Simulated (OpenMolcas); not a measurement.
**Pa4+: ligand-field states by method**

Pa4+ with 8 ligands (chloride) in square antiprismatic coordination (D4d) at 2.77 Å, a polar angle of 63.6° against the regular 57.3°. A charge of +0.5 e stands 3.2 Å behind each ligand. Ligand basis ANO-RCC-VDZP.
```
Pa    0.0000    0.0000    0.0000
Cl    2.2923    0.9495    1.2315
Cl   -0.9495    2.2923    1.2315
Cl   -2.2923   -0.9495    1.2315
Cl    0.9495   -2.2923    1.2315
Cl    2.2923   -0.9495   -1.2315
Cl    0.9495    2.2923   -1.2315
Cl   -2.2923    0.9495   -1.2315
Cl   -0.9495   -2.2923   -1.2315
```

```json
{"Program": "OpenMolcas", "Basis": "ANO-RCC-VDZP [8s7p5d3f1g]", "Scalar Hamiltonian": "DKH2, point nucleus", "Active space": "1 electron in 7 orbitals (5f)", "State averaging": "2S+1 = 2 odd, 7 roots", "Spin-orbit coupling": "state interaction with AMFI integrals over the reference wave functions"}
```

I. CASSCF
II. SS-CASPT2, IPEA 0.25 Eh, imaginary shift 0.1 Eh (closed shells correlated: 6s 6p and the ligand valence shells)

Spin-free states in cm-1, each column counted from its own energy of the first state listed:

| State | Degeneracy | I | II |
| --- | --- | --- | --- |
| 2S+1 = 2 | 2 | 0 | 0 |
| 2S+1 = 2 | 1 | 621 | 1020 |
| 2S+1 = 2 | 2 | 1528 | 1890 |
| 2S+1 = 2 | 2 | 1582 | 1970 |

From I to II, I's first state of the same spin (2S+1 = 2) moves from 621 to 1020 cm-1, by about +390 cm-1.

With spin-orbit coupling the lowest J multiplet is 1312 (I), 1530 (II) cm-1 wide, a factor of 1.17 from I to II.

χT at 300 K: I 0.56, II 0.54 cm3 K/mol.

Over all roots computed the reference weight is 0.61 in II; a low but even weight reflects the number of correlated electrons. Splittings of an f shell from a small cluster at a set distance can be off by tens of per cent, mostly too small (holds for II). No measured value stands beside these numbers; the geometry was imposed, not optimised, and the real ion may take another.

A state without a sure symmetry label is named by its multiplicity alone.

Time and hardware: of two timed runs behind this (inputs of 9 atoms), the shorter needed 3.7 min of wall time and the longer 6.6 min, on one thread of Arm Neoverse V1. Launch command: `OMP_NUM_THREADS=1 MOLCAS_MEM=2457 MOLCAS_PROJECT=a pymolcas a.inp > a.log`. The hosts were shared, so the times are rough.
